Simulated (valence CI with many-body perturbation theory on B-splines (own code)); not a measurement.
## Rg CVI: what the settings do

Computed by relativistic CI+MBPT: four valence electrons over a frozen Dirac-Fock core [He], a basis of 6 s, 6 p, 5 d, 3 f, 1 g functions for each j, with the one-electron correlation potential Σ1 (screened to all orders), the two-electron term Σ2, the three-electron term Σ3, Breit, model QED; selected single and double excitations, second order for the rest, scaled by the run's own slope (own B-spline code, finite nucleus).

The last digits are not significant, and no measured levels were compared; by estimate large intervals hold to a few tenths of a per cent, small ones and those within an open d or f shell to about a per cent. The start configuration was taken from a lighter ion of the sequence.

The reference run has the lowest level (2s^2 2p1/2^2) J=0 and an ionisation energy of 51128.9 eV. Its largest variational space holds 6503 state functions.

Levels are named by their leading jj configuration (3d3/2^4 stands for four electrons in 3d with j = 3/2), which in mixed levels can hold well under half, so a name can repeat and another be missing. Letters in brackets count levels of one name in rising energy.

Changed runs:
A. highest l in the core sums 6 → 4
B. selection threshold (hartree) 2e-08 → 2e-07
C. hole-hole ladder in Σ2 on → off; scale of Σ1 1 → 0
D. box radius (bohr) 0.55064 → 0.36 (bad on purpose)

Excitation energies of the reference run in eV, and shifts in cm⁻¹:

```tsv
Level	Reference	A	B	C	D
(2s^2 2p1/2 2p3/2) J=1	10665	+21	-0.1	-8181	-173
(2s^2 2p1/2 2p3/2) J=2	10675	+21	0	-8176	-188
(2s 2p1/2^2 2p3/2) J=2	11213	-10	0	-663	-0.3
(2s 2p1/2^2 2p3/2) J=1	11377	-10	+0.1	-668	+22
(2s^2 2p3/2^2) J=2	21466	+40	0	-16306	-326
(2s^2 2p3/2^2) J=0	21585	+40	0	-16255	-286
(2s 2p1/2 2p3/2^2) J=2 [a]	21862	+10	0	-8881	-139
(2s 2p1/2 2p3/2^2) J=3	21899	+10	+0.1	-8861	-177
(2s 2p1/2 2p3/2^2) J=0	22055	+10	0	-8835	-71
(2s 2p1/2 2p3/2^2) J=2 [b]	22088	+10	0	-8874	-143
(2s 2p1/2 2p3/2^2) J=1 [a]	22092	+10	0	-8870	-136
(2s 2p1/2 2p3/2^2) J=1 [b]	22096	+10	0	-8817	-103
Ionisation energy (eV)	51128.9	+0.0043	0	-1.3	-0.027
```

Time and hardware: 5 timed runs behind this took 5.2 to 6 s of wall time each (median 5.4 s), on one thread of Arm Neoverse V1. The hosts were shared with other jobs, which can slow a run.
